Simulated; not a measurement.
Values are calculated unless marked as measured or tabulated.
The flerovium anion Fl- inside a hard spherical wall (all orbitals vanish at R), configuration held at [Rn] 5f14 6d10 7s2 7p3 and not refilled when levels cross. Level of theory: scalar-relativistic Kohn-Sham, LDA (Slater exchange, Perdew-Wang correlation), spin-unpolarised, spherical densities, point nucleus (a radial shooting solver on a logarithmic mesh with Libxc functionals). Eigenvalues in eV, with the zero of energy where the potential of the charges vanishes at infinity; a dash marks a level that is unbound or too diffuse for the functional's potential to be trusted. A positive occupied level is held by the wall or, in an anion where self-interaction has pushed it up, behind a barrier. The pressure on the wall is -dE/dV.

R (bohr)  E (hartree)  kinetic (hartree)    e(6p)    e(6d)    e(7s)   e(7p)  e(7d, empty)  e(6f, empty)  pressure (GPa)
15        -49411.5367          68150.377  -72.369  -11.956  -10.808   1.140         3.385         4.394         0.00580
12        -49411.5330          68150.390  -72.040  -11.629  -10.492   1.397         4.442         6.044          0.0390
10        -49411.5242          68150.422  -71.529  -11.122  -10.010   1.809         5.701         7.947           0.174
8         -49411.4943          68150.526  -70.451  -10.060   -9.017   2.752         8.100        11.239           0.988
6         -49411.3666          68150.971  -68.045   -7.728   -6.898   5.317        13.877        17.603            8.56
5         -49411.1401          68151.851  -65.514   -5.349   -4.724   8.570        20.605        23.338            34.6
4         -49410.3889          68155.039  -60.023   -0.330    0.231  16.570        35.580        33.500             203
3.5       -49409.3279          68159.597  -54.469    4.767    5.807  25.572        50.900        42.520             594
2         -49378.3107          68278.253    9.352   77.328   113.90  183.55        260.70        151.62           44900

Cost: 9 timed runs behind this needed 0.22 to 0.27 s of wall time each (median 0.24 s), on one thread (processor not recorded).
